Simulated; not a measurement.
Basis-set extrapolation for `BB1OC1F` (PBE0-D4/def2-TZVP geometry, frozen core, the Gaussian-basis code of the program). Multiplicity 1, RHF reference.

```tsv
	def2-TZVPP	def2-QZVPP
HF	-263.346194	-263.358023
MP2 correlation	-0.826505	-0.892062
CCSD(T) correlation	-0.885503	not run
```

Energies in hartree. Use E(X) = E(∞) + A·exp(−7.88·√X) for Hartree–Fock and E(X) = E(∞) + B·X^(−2.97) for correlation, with X = 3 and 4, and add CCSD(T) minus MP2 of the smaller set to the MP2 limit.

Question: What is the CCSD(T) energy at the basis-set limit?

Answer: HF limit: -263.358023 + (-0.011829) × 0.13774 = -263.35965. MP2 limit: -0.892062 + (-0.065557) × 0.74074 = -0.94062. Higher-order term: -0.885503 − (-0.826505) = -0.05900. Total: -264.35927 hartree, 334.9 kJ/mol below CCSD(T)/def2-TZVPP.

Wall-clock times of runs on this molecule (8 atoms): PBE0-D4/def2-TZVPP single point, 2.8 s; PBE0-D4/def2-TZVP vibrational analysis, 1.8 min. They ran on 2 threads of Arm Neoverse V1. The hosts were shared with other jobs. The program was a development build.
